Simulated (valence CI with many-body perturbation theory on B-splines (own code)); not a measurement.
# Forbidden lines of Og111+

Calculated by relativistic CI+MBPT: five valence electrons over a frozen Dirac-Fock core [He], a basis of 11 s, 11 p, 10 d, 8 f, 5 g, 2 h functions for each j, with the one-electron correlation potential Σ1 (screened to all orders), the two-electron term Σ2, the three-electron term Σ3, Breit, model QED; selected single and double excitations, second order for the rest, scaled by the run's own slope (own B-spline code, finite nucleus).

The last digits are not significant, and no measured levels were compared; by estimate large intervals hold to a few tenths of a per cent, small ones and those within an open d or f shell to about a per cent. Among the levels kept, up to 5000 cm⁻¹ of a level comes from second order outside the variational space, and about a tenth of that is noise between levels of different J, which matters for small intervals. The start configuration was taken from a lighter ion of the sequence.

Lines 1 to 50 of 105 in falling wavelength, among levels below 3072.8 Ry, chosen from the decays that carry over 1 % of a level's rate. Wavelengths and rates use the calculated energies. Electric multipoles are in the length gauge, E1 and E2 with the static RPA response of the core. S is in atomic units (e²a₀⁴ for E2 and M2, e²a₀⁶ for E3), for M1 in squared Bohr magnetons. Weak lines are less certain than strong ones. Lines between different terms over intervals too small for the method are left out, as are lines whose strength nearly cancels. The highest levels of a list are the least certain.

Levels are named by their leading jj configuration (3d3/2^4 stands for four electrons in 3d with j = 3/2), which in mixed levels can hold well under half, so a name can repeat and another be missing. Letters in brackets count levels of one name in rising energy.

```tsv
λ vac (nm)	Upper	Lower	Type	A (s⁻¹)	S (a.u.)
0.2220	(2s 2p1/2^2 2p3/2 3d5/2) J=9/2	(2s 2p1/2^2 2p3/2 3s) J=5/2	E2	3.36e+11	1.61e-04
0.2214	(2s^2 2p1/2 2p3/2 3d5/2) J=9/2	(2s^2 2p1/2 2p3/2 3s) J=5/2	E2	3.40e+11	1.61e-04
0.2060	(2s^2 2p1/2^2 6h11/2) J=11/2	(2s^2 2p1/2^2 4f7/2) J=7/2	E2	5.80e+12	2.30e-03
0.2013	(2s^2 2p1/2^2 6h9/2) J=9/2	(2s^2 2p1/2^2 4f5/2) J=5/2	E2	5.63e+12	1.66e-03
0.1381	(2s^2 2p1/2^2 4p3/2) J=3/2	(2s^2 2p1/2^2 3p3/2) J=3/2	E2	2.87e+12	5.16e-05
0.09919	(2s^2 2p1/2^2 5g9/2) J=9/2	(2s^2 2p1/2^2 3d5/2) J=5/2	E2	2.14e+13	1.83e-04
0.09339	(2s^2 2p1/2^2 5g7/2) J=7/2	(2s^2 2p1/2^2 3d3/2) J=3/2	E2	2.03e+13	1.03e-04
0.09077	(2s^2 2p1/2^2 4d3/2) J=3/2	(2s^2 2p1/2^2 3s) J=1/2	E2	1.59e+13	3.49e-05
0.08938	(2s^2 2p1/2^2 4f5/2) J=5/2	(2s^2 2p1/2^2 3p1/2) J=1/2	E2	3.37e+13	1.03e-04
0.08497	(2s^2 2p1/2^2 6g9/2) J=9/2	(2s^2 2p1/2^2 3d5/2) J=5/2	E2	1.57e+13	6.21e-05
0.08187	(2s^2 2p1/2 2p3/2^2) J=3/2	(2s^2 2p1/2^2 2p3/2) J=3/2	M1	2.46e+13	2.00e+00
0.08187	(2s^2 2p1/2 2p3/2^2) J=3/2	(2s^2 2p1/2^2 2p3/2) J=3/2	E2	4.01e+11	5.27e-07
0.08183	(2s^2 2p1/2 2p3/2^2) J=5/2	(2s^2 2p1/2^2 2p3/2) J=3/2	M1	4.06e+12	4.95e-01
0.08183	(2s^2 2p1/2 2p3/2^2) J=5/2	(2s^2 2p1/2^2 2p3/2) J=3/2	E2	1.38e+12	2.72e-06
0.08160	(2s^2 2p1/2 2p3/2 3p1/2) J=3/2 [a]	(2s^2 2p1/2^2 3p1/2) J=1/2	M1	1.07e+13	8.66e-01
0.08160	(2s^2 2p1/2 2p3/2 3p1/2) J=1/2	(2s^2 2p1/2^2 3p1/2) J=1/2	M1	1.65e+13	6.65e-01
0.08160	(2s^2 2p1/2 2p3/2 3p1/2) J=5/2	(2s^2 2p1/2^2 3p1/2) J=1/2	E2	8.31e+11	1.61e-06
0.08159	(2s^2 2p1/2 2p3/2 3p3/2) J=5/2 [a]	(2s^2 2p1/2^2 3p3/2) J=3/2	M1	1.50e+13	1.82e+00
0.08157	(2s^2 2p1/2 2p3/2 3p3/2) J=3/2 [a]	(2s^2 2p1/2^2 3p3/2) J=3/2	M1	5.21e+12	4.19e-01
0.08157	(2s^2 2p1/2 2p3/2 3p3/2) J=1/2 [a]	(2s^2 2p1/2^2 3p3/2) J=3/2	M1	1.10e+13	4.42e-01
0.08151	(2s^2 2p1/2 2p3/2 3d5/2) J=7/2 [a]	(2s^2 2p1/2^2 3d5/2) J=5/2	M1	1.44e+13	2.31e+00
0.08149	(2s^2 2p1/2 2p3/2 3d5/2) J=9/2	(2s^2 2p1/2^2 3d5/2) J=5/2	E2	7.96e+11	2.55e-06
0.08126	(2s^2 2p1/2 2p3/2 3p3/2) J=3/2 [b]	(2s^2 2p1/2^2 3p3/2) J=3/2	M1	1.14e+13	9.08e-01
0.08119	(2s^2 2p3/2^3) J=3/2	(2s^2 2p1/2 2p3/2^2) J=1/2	M1	6.19e+12	4.92e-01
0.08114	(2s^2 2p1/2 2p3/2^2) J=1/2	(2s^2 2p1/2^2 2p3/2) J=3/2	M1	1.25e+13	4.95e-01
0.08114	(2s^2 2p1/2 2p3/2^2) J=1/2	(2s^2 2p1/2^2 2p3/2) J=3/2	E2	1.03e+12	6.45e-07
0.08096	(2s^2 2p1/2 2p3/2 3p3/2) J=1/2 [b]	(2s^2 2p1/2^2 3p3/2) J=3/2	M1	5.65e+12	2.22e-01
0.08083	(2s^2 2p1/2 2p3/2 3p1/2) J=3/2 [b]	(2s^2 2p1/2^2 3p1/2) J=1/2	M1	5.61e+12	4.39e-01
0.08057	(2s^2 2p1/2^2 6g7/2) J=7/2	(2s^2 2p1/2^2 3d3/2) J=3/2	E2	1.53e+13	3.70e-05
0.08051	(2s^2 2p3/2^3) J=3/2	(2s^2 2p1/2 2p3/2^2) J=5/2	M1	6.36e+12	4.92e-01
0.08051	(2s^2 2p3/2^3) J=3/2	(2s^2 2p1/2 2p3/2^2) J=5/2	E2	2.21e+12	2.67e-06
0.08048	(2s^2 2p3/2^3) J=3/2	(2s^2 2p1/2 2p3/2^2) J=3/2	M1	2.52e+13	1.95e+00
0.07926	(2s 2p1/2^2 2p3/2 3d5/2) J=9/2	(2s^2 2p1/2^2 3d5/2) J=5/2	M2	2.39e+11	6.68e-07
0.06975	(2s^2 2p1/2^2 5d3/2) J=3/2	(2s^2 2p1/2^2 3s) J=1/2	E2	8.78e+12	5.18e-06
0.06031	(2s^2 2p1/2 2p3/2 3p1/2) J=3/2 [a]	(2s^2 2p1/2 2p3/2^2) J=1/2	E2	2.58e+12	7.36e-07
0.06031	(2s^2 2p1/2 2p3/2 3p1/2) J=3/2 [a]	(2s^2 2p1/2 2p3/2^2) J=1/2	M1	1.80e+12	5.84e-02
0.06031	(2s^2 2p1/2 2p3/2 3p1/2) J=1/2	(2s^2 2p1/2 2p3/2^2) J=1/2	M1	2.99e+12	4.87e-02
0.06031	(2s^2 2p1/2 2p3/2 3p1/2) J=5/2	(2s^2 2p1/2 2p3/2^2) J=1/2	E2	6.41e+12	2.74e-06
0.06006	(2s^2 2p1/2^2 3p1/2) J=1/2	(2s^2 2p1/2^2 2p3/2) J=3/2	E2	3.29e+13	4.59e-06
0.06006	(2s^2 2p1/2^2 3p1/2) J=1/2	(2s^2 2p1/2^2 2p3/2) J=3/2	M1	8.95e+12	1.44e-01
0.05994	(2s^2 2p1/2 2p3/2 3p1/2) J=3/2 [a]	(2s^2 2p1/2 2p3/2^2) J=5/2	M1	6.00e+12	1.91e-01
0.05994	(2s^2 2p1/2 2p3/2 3p1/2) J=3/2 [a]	(2s^2 2p1/2 2p3/2^2) J=5/2	E2	9.29e+11	2.57e-07
0.05994	(2s^2 2p1/2 2p3/2 3p1/2) J=1/2	(2s^2 2p1/2 2p3/2^2) J=5/2	E2	6.64e+12	9.18e-07
0.05994	(2s^2 2p1/2 2p3/2 3p1/2) J=5/2	(2s^2 2p1/2 2p3/2^2) J=5/2	E2	1.85e+13	7.67e-06
0.05994	(2s^2 2p1/2 2p3/2 3p1/2) J=5/2	(2s^2 2p1/2 2p3/2^2) J=5/2	M1	4.25e+12	2.04e-01
0.05992	(2s^2 2p1/2 2p3/2 3p1/2) J=3/2 [a]	(2s^2 2p1/2 2p3/2^2) J=3/2	E2	1.83e+13	5.05e-06
0.05992	(2s^2 2p1/2 2p3/2 3p1/2) J=1/2	(2s^2 2p1/2 2p3/2^2) J=3/2	E2	9.97e+12	1.38e-06
0.05992	(2s^2 2p1/2 2p3/2 3p1/2) J=1/2	(2s^2 2p1/2 2p3/2^2) J=3/2	M1	7.62e+12	1.21e-01
0.05992	(2s^2 2p1/2 2p3/2 3p1/2) J=5/2	(2s^2 2p1/2 2p3/2^2) J=3/2	E2	4.62e+12	1.91e-06
0.05989	(2s^2 2p1/2 2p3/2 3p1/2) J=3/2 [b]	(2s^2 2p1/2 2p3/2^2) J=1/2	E2	3.77e+12	1.04e-06
```

Time and hardware: the calculation behind this took 81 s of wall time on one thread of Arm Neoverse V1. The host was shared with other jobs.
